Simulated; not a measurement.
Born–Oppenheimer molecular dynamics of Cl$_{3}$Ge$_{2}$H$_{5}$S (11 atoms, charge 0, multiplicity 1). It starts at the highest image of a converged band. Of that band: Neighbouring images differ by up to 1.6 eV, so the band resolves the path poorly. A vibrational analysis at the climbing image gives one clearly imaginary mode, 1032i cm⁻¹, and a faint second one (17i cm⁻¹) that may be numerical noise or a soft torsion: probably a first-order saddle point.

These are results of an electronic-structure code, RKS PBE/def2-SVP, not measurements.

```json
{
  "ensemble": "NVE (velocity Verlet)",
  "time step": "0.5 fs",
  "steps asked": "200",
  "starting velocities drawn for": "300 K",
  "seed": "10013"
}
```

First frame:

```xyz
11
Properties=species:S:1:pos:R:3
Ge 0.446 0.294 0.077
Ge -0.236 0.099 2.879
H -1.688 -0.319 2.556
H 0.600 -1.084 3.424
H -0.268 1.243 3.942
Cl 1.796 0.022 -1.638
Cl -1.326 1.387 -0.538
Cl -0.095 -1.863 0.255
S 1.733 2.314 0.870
H 2.836 1.563 1.158
H 0.806 1.225 1.829
```

(1) What does the run give?

(2) What happens to the structure?

(3) How do temperature and energy run in time?

Results:

(1) All steps were run.

```yaml
steps_done: 200
time_covered: 100 fs
mean_temperature_over_the_second_half: 1255 K
spread_of_the_potential_energy_over_the_second_half: 17.6 meV per atom
mean_potential_energy_of_the_second_half_above_the_start: -101.0 meV per atom
```

The conserved energy stayed within 0.062 meV per atom of its start (net change -0.016 meV per atom), so the integration is sound. The kinetic energy rose, since the run started high on the potential surface and went downhill. It ends in pieces (Cl3GeHS + GeH4), so much of that is their flight and rotation, not heat. A run of 0.1 ps of so small a system gives no equilibrium averages. The orbitals stay closed-shell, which can raise the energy where a bond breaks towards radicals; this wasn't checked here.

(2) Between its relaxed ends the band would form Ge1–S9, Ge2–H11 and break Ge1–Ge2, S9–H11. These pairs go: Ge1–S9 2.52 → 2.35 Å, Ge2–H11 1.86 → 1.55 Å, Ge1–Ge2 2.89 → 4.26 Å, S9–H11 1.72 → 4.42 Å. In the last frame they stand as after the step (other bonds may differ from the relaxed reactants and products). It ends as Cl3GeHS + GeH4. Pairs count as bonded within 1.25 times the sum of covalent radii (0.12 Å more for H–H). This is one draw of velocities; another would differ in detail.

(3) 
```csv
time (fs),T (K),potential energy less start (eV),conserved less start (meV/atom)
0,300,0.000,0.00
5,221,0.092,0.04
10,220,0.093,0.02
15,278,0.025,0.03
20,406,-0.123,0.01
25,448,-0.172,0.02
30,530,-0.267,0.02
35,710,-0.477,-0.01
40,825,-0.610,0.02
45,1027,-0.846,-0.03
50,1075,-0.902,0.01
55,1061,-0.885,0.02
60,1076,-0.903,0.00
65,1077,-0.903,0.05
70,1165,-1.006,0.01
75,1205,-1.053,0.02
80,1266,-1.124,0.05
85,1446,-1.333,-0.02
90,1462,-1.351,0.03
95,1475,-1.367,0.01
100,1485,-1.379,-0.02
```

Run time: 6.7 min on 4 threads of Intel(R) Xeon(R) Platinum 8259CL CPU @ 2.50GHz (Skylake/Cascade Lake) (shared host), peak memory 0.31 GiB.
